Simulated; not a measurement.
Reactions of `O[SiH](F)N[SiH](O)F`.

Program: an electronic-structure code. Geometries: PBE0-D4/def2-TZVP. ΔE: electronic, gas phase. CCSD(T)/CBS is the MP2 limit (def2-TZVPP, def2-QZVPP) plus CCSD(T) − MP2 in def2-TZVPP, frozen cores. This one scheme is used for every species. Functionals use def2-TZVPP. B3LYP here is the variant with VWN-RPA as its local correlation; programs differ in this. def2 core potentials past Kr. For Br, Ge, I, Se outer-core shells are correlated without core-valence functions, which leaves a few kJ/mol of doubt a bond. Scalar relativity is left out up to krypton. Each species was taken in one conformer, which may not be the lowest.

| reaction | CCSD(T)/CBS(def2) (eV) |
| --- | --- |
| `O[Si@@H](F)N[Si@@H](O)F` + `N[Si](O)(F)F` → `O[SiH](F)N[Si](O)(F)F` + `N[SiH](O)F` | 0.02 |
| `O[Si@@H](F)N[Si@@H](O)F` + `C[NH][GeH3]` → `C[N]([GeH3])[SiH](O)F` + `N[SiH](O)F` | -0.03 |
| `O[Si@@H](F)N[Si@@H](O)F` + CH₃SH → `O[SiH2]N[SiH](O)F` + `FCS` | 2.62 |
| `O[Si@@H](F)N[Si@@H](O)F` + `[SiH3][SiH2]Br` → `O[SiH](F)[SiH2]Br` + `O[SiH](F)N[SiH3]` | 0.48 |
| `O[Si@@H](F)N[Si@@H](O)F` + `CC[SeH]` → `O[SiH](F)N[SiH2]F` + `CC(O)[SeH]` | 2.16 |
| `O[Si@@H](F)N[Si@@H](O)F` + `BC#C` → `O[SiH](F)N[SiH2]F` + `C#CBO` | -0.18 |
| `O[Si@@H](F)N[Si@@H](O)F` + HI → `O[SiH](F)I` + `N[SiH](O)F` | ? |
| `O[Si@@H](F)N[Si@@H](O)F` + `B[SiH2]F` → `B[SiH](O)F` + `O[SiH](F)N[SiH2]F` | ? |
| `O[Si@@H](F)N[Si@@H](O)F` + `B[CH2][GeH3]` → `BC[SiH](O)F` + `O[SiH](F)[NH][GeH3]` | ? |
| `O[Si@@H](F)N[Si@@H](O)F` + `[GeH3][CH]1CO1` → `O[Si@@H](F)[C@@H]1CO1` + `O[SiH](F)[NH][GeH3]` | 0.58 |

Question: Fill in the missing values. (Best estimate.)

Answer: The calculation gave: `O[Si@@H](F)N[Si@@H](O)F` + HI → `O[SiH](F)I` + `N[SiH](O)F`: -0.04 eV; `O[Si@@H](F)N[Si@@H](O)F` + `B[SiH2]F` → `B[SiH](O)F` + `O[SiH](F)N[SiH2]F`: +0.18 eV; `O[Si@@H](F)N[Si@@H](O)F` + `B[CH2][GeH3]` → `BC[SiH](O)F` + `O[SiH](F)[NH][GeH3]`: +0.64 eV.

Largest T1 diagnostic: 0.015, for `C#CBO`.

Wall times of runs on species here (2 to 14 atoms): PBE0-D4/def2-TZVPP single point (26 runs), 0.35 to 14 s each on 2 to 4 threads, plus one NVIDIA H100 GPU for 5 of the runs; PBE0-D4/def2-TZVP vibrational analysis (16 runs), 3.6 s to 3 min each on 2 to 4 threads, plus one NVIDIA H100 GPU for one of the runs. They ran on various AMD EPYC, Arm Neoverse and Intel Xeon processors (where recorded). Some hosts and some GPUs were shared with other jobs. The program was a development build.
